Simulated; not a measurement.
A set of 12 reactions (ligand exchange), with CCSD(T)/CBS values in kJ/mol:

| reaction | ΔE |
| --- | --- |
| `BC(F)([SiH3])[SiH3]` + `[SiH3]S[SiH2]S` → `[SiH3]S[SiH2]S[SiH3]` + `BC(F)[SiH3]` | -62.0 |
| `C[SiH](F)P` + H₂Te → `P[TeH]` + `C[SiH2]F` | -13.3 |
| `N=C(N)O[SiH3]` + `OC(O)=S` → `OC(=S)O[SiH3]` + `N=C(N)O` | -14.9 |
| `N[SiH](Cl)[Si](N)(Cl)Cl` + CH₃SH → `CS[SiH](N)Cl` + `N[SiH](Cl)Cl` | -65.2 |
| `O[SiH](O)[O][AlH2]` + `NB(O)F` → `OB(F)[NH][AlH2]` + `O[SiH](O)O` | 59.1 |
| `N[SiH2][Ga]([F])[SiH3]` + HCl → `[F][Ga]([SiH3])[Cl]` + `N[SiH3]` | -118.2 |
| `C[Si](C)([SiH3])Cl` + HCl → `C[Si]([SiH3])(Cl)Cl` + CH₄ | -103.8 |
| `[NH2][Mg][O][SiH3]` + CH₃SH → `C[S][Mg][NH2]` + `O[SiH3]` | 45.1 |
| `F[BH][GaH][F]` + HBr → `[F][GaH][Br]` + `BF` | -154.4 |
| `C[SiH](Cl)C#CO` + NH₃ → `C[SiH](N)Cl` + `C#CO` | -11.9 |
| `[BH2][AlH][BH]O` + `CN[SiH3]` → `[BH2][AlH][N](C)[SiH3]` + `BO` | -140.8 |
| `C[O][Ga]([OH])[CH2][SiH3]` + H–F → `[OH][Ga]([F])[CH2][SiH3]` + CH₃OH | -25.6 |

Gas-phase electronic energies from the program, PBE0-D4/def2-TZVP geometries. CCSD(T)/CBS is the MP2 limit (def2-TZVPP, def2-QZVPP) plus CCSD(T) − MP2 in def2-TZVPP, frozen cores. This one scheme is used for every species. Functionals use def2-TZVPP. B3LYP here is the variant with VWN-RPA as its local correlation; programs differ in this. def2 core potentials past Kr. For Br, Ga, Mg, Te outer-core shells are correlated without core-valence functions, which leaves a few kJ/mol of doubt a bond. Scalar relativity is left out up to krypton. Each species was taken in one conformer, which may not be the lowest.

Problem. Give the mean, mean absolute and largest difference (level minus CCSD(T)/CBS, kJ/mol) for: B3LYP-D4, ωB97X-V, ωB97M-V, B2PLYP, PBE, r2SCAN, HF/def2-TZVPP, MP2/def2-TZVPP, SCS-MP2/def2-TZVPP, CCSD(T)/def2-TZVPP, MP2/def2-QZVPP, SCS-MP2/def2-QZVPP, HF/CBS(def2), MP2/CBS(def2). (Estimate.)

Solution. The program gave:
```
             level  mean  mean absolute  largest
          B3LYP-D4   0.8            3.2      9.1
           ωB97X-V  -0.3            3.3    -10.5
           ωB97M-V  -1.7            2.7     -9.4
            B2PLYP  -1.7            2.8    -10.3
               PBE   3.9            9.1     26.5
            r2SCAN  -0.5            3.4    -11.3
     HF/def2-TZVPP  -7.7           10.5    -31.4
    MP2/def2-TZVPP  -3.8            4.5    -12.9
SCS-MP2/def2-TZVPP  -3.2            4.2    -12.4
CCSD(T)/def2-TZVPP   0.5            2.1      5.8
    MP2/def2-QZVPP  -4.1            5.0    -12.5
SCS-MP2/def2-QZVPP  -3.5            4.9    -11.6
      HF/CBS(def2)  -7.5           11.2    -31.2
     MP2/CBS(def2)  -4.3            5.3    -11.7
```

The largest T1 diagnostic in the set is 0.016, for `OC(O)=S` (customary mark 0.02).

CCSD(T)/CBS is a level of theory with its own doubt, and the functionals carry their triple-zeta basis error, so these figures describe this set and don't rank the functionals.

Wall times of runs on species here (2 to 15 atoms): PBE0-D4/def2-TZVPP single point (46 runs), 0.15 to 9 s each on 2 to 4 threads, plus one NVIDIA H100 GPU for 5 of the runs; B97M-V/def2-TZVPP single point (35 runs), 0.45 to 14 s each on 2 to 4 threads, plus one NVIDIA H100 GPU for one of the runs; wB97M-V/def2-TZVPP single point (46 runs), 0.55 to 18 s each on 2 to 4 threads, plus one NVIDIA H100 GPU for 5 of the runs; CCSD(T)/def2-QZVPP single point (12 runs), 0.75 to 87 s each on 2 to 4 threads; CCSD(T)/def2-TZVPP single point (46 runs), 0.25 s to 15 min each on 2 to 4 threads, plus one NVIDIA H100 GPU for 8 of the runs; PBE0-D4/def2-TZVP vibrational analysis (35 runs), 1.2 s to 3.2 min each on 2 to 4 threads, plus one NVIDIA H100 GPU for 2 of the runs. They ran on various AMD EPYC, Arm Neoverse and Intel Xeon processors (where recorded). Some hosts and some GPUs were shared, so the times are rough. The program was a development build.
